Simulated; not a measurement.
A geometry optimisation was started from the structure below. C5H11Si (intended: SMILES [CH]=C[Si](C)(C)C), positions of Si3 and C6 exchanged.

```xyz
17

C      0.4578     2.4090    -1.3308
C      0.6346     1.7471    -0.2417
Si     1.4090    -1.2565    -0.3944
C     -0.3245    -0.1945     1.9966
C     -1.5659    -0.4103    -0.8750
C      0.0173    -0.0575     0.1239
H     -0.0381     2.2225    -2.2587
H      1.1884     2.1768     0.5851
H     -0.3239    -1.2319     2.3189
H     -1.2914     0.2282     2.2541
H      0.4264     0.3280     2.5809
H     -2.3702     0.2618    -0.5910
H     -1.3937    -0.2835    -1.9393
H     -1.9153    -1.4274    -0.7188
H      2.3589    -0.9821     0.0551
H      1.1852    -2.2765    -0.0931
H      1.5454    -1.2532    -1.4717
```
Charge 0, spin multiplicity 2.

Calculation: PBE/def2-TZVP, unrestricted.

After 12 energy evaluations the energy has fallen by 1117.6 kJ/mol and it settles into the isomer that the exchange set up, with C6 at the centre and an SiH3 group; no atom migrates. Against the start: Newly counted as bonds: C2–C6 (1.94 → 1.52 Å), C4–C6 (1.91 → 1.54 Å), C5–C6 (1.90 → 1.53 Å). The end point (C1): minimum.

Final geometry:
Bond lengths (Å): C1–C2 1.314, C1–H7 1.086, C2–C6 1.525, C2–H8 1.101, Si3–C6 1.918, Si3–H15 1.497, Si3–H16 1.500, Si3–H17 1.495, C4–C6 1.541, C4–H9 1.101, C4–H10 1.102, C4–H11 1.101, C5–C6 1.534, C5–H12 1.103, C5–H13 1.100, C5–H14 1.100; angles (°): C2–C1–H7 140.3, C1–C2–C6 127.4, C1–C2–H8 118.5, C6–C2–H8 114.1, C6–Si3–H15 110.2, C6–Si3–H16 109.6, C6–Si3–H17 110.3, H15–Si3–H16 108.5, H15–Si3–H17 109.2, H16–Si3–H17 109.0, C6–C4–H9 111.1, C6–C4–H10 110.3, C6–C4–H11 111.9, H9–C4–H10 107.8, H9–C4–H11 107.9, H10–C4–H11 107.7, C6–C5–H12 110.3, C6–C5–H13 112.0, C6–C5–H14 111.0, H12–C5–H13 107.7, H12–C5–H14 107.8, H13–C5–H14 107.9, C2–C6–Si3 105.8, C2–C6–C4 109.4, C2–C6–C5 112.5, Si3–C6–C4 109.2, Si3–C6–C5 109.2, C4–C6–C5 110.7.

Another start of this set ends 146.3 kJ/mol lower at this level (the intended structure, SMILES [CH]=C[Si](C)(C)C; Cs). At the end point <S²> = 0.76. Bonds are judged by distance (1.2 times the sum of covalent radii, 1.32 for bridging hydrogen, 1.5 where pieces are held stiffly; atoms across a flat four-ring of two O, N, S or halogen bridges, and doubly bridged s-block atoms, are not joined).
